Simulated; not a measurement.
**Redistribution: C4H10 + C3H6FI → C3H7I + C4H9F**

Gas-phase species: C4H10 (isobutane) `CC(C)C`, singlet; C3H6FI `CC(I)CF`, singlet; C3H7I (2-iodopropane) `CC(C)I`, singlet; C4H9F `CC(C)CF`, singlet. The partners trade CH3 for I; both sit on C, so the bond types are kept.

Shapes, held fixed at every level: PBE0-D4/def2-TZVP. Flexible molecules stand in one conformer, not always the lowest. Programs: an electronic-structure code. Electronic energies: no zero-point or thermal term.

```json
{"level": "PBE-D4/def2-TZVPP", "kind": "GGA", "ΔE (kJ/mol)": "-8.1", "less CCSD(T)/def2-TZVPP": "+0.5"}
{"level": "r2SCAN-D4/def2-TZVPP", "kind": "meta-GGA", "ΔE (kJ/mol)": "-8.8", "less CCSD(T)/def2-TZVPP": "-0.2"}
{"level": "PBE0-D4/def2-TZVPP", "kind": "global hybrid", "ΔE (kJ/mol)": "-8.4", "less CCSD(T)/def2-TZVPP": "+0.2"}
{"level": "wB97X-V/def2-TZVPP", "kind": "range-separated hybrid", "ΔE (kJ/mol)": "-8.7", "less CCSD(T)/def2-TZVPP": "-0.1"}
{"level": "B2PLYP/def2-TZVPP", "kind": "double hybrid", "ΔE (kJ/mol)": "-9.2", "less CCSD(T)/def2-TZVPP": "-0.6"}
{"level": "MP2/def2-TZVPP", "kind": "perturbation theory", "ΔE (kJ/mol)": "-8.7", "less CCSD(T)/def2-TZVPP": "-0.1"}
{"level": "CCSD/def2-TZVPP", "kind": "coupled cluster or CI", "ΔE (kJ/mol)": "-8.6", "less CCSD(T)/def2-TZVPP": "0.0"}
{"level": "CCSD(T)/def2-TZVPP", "kind": "coupled cluster or CI", "ΔE (kJ/mol)": "-8.6", "less CCSD(T)/def2-TZVPP": "0.0"}
```

The highest level, CCSD(T)/def2-TZVPP, gives ΔE = -8.6 kJ/mol; the levels span -9.2 to -8.1. The column of differences is taken from that level and isn't an error. No measured value is set beside it here. For atoms past krypton def2 sets carry core potentials with scalar relativity. Outer-core shells of I are correlated, in sets that cover them unevenly.

Run times: 27 timed runs behind this (inputs of 11 to 14 atoms) needed 1.4 s to 5.7 min of wall time each (median 5.5 s), on 4 threads of various Arm Neoverse and Intel Xeon processors. Among them: PBE-D4/def2-TZVPP single point (4 runs), 1.5 to 3 s each; r2SCAN-D4/def2-TZVPP single point (4 runs), 2.1 to 5.5 s each; wB97X-V/def2-TZVPP single point (4 runs), 3.3 to 8 s each; CCSD(T)/def2-TZVPP single point (4 runs), 37 s to 5.7 min each. This isn't a like-for-like benchmark. The hosts were shared with other jobs. The program was a development build.
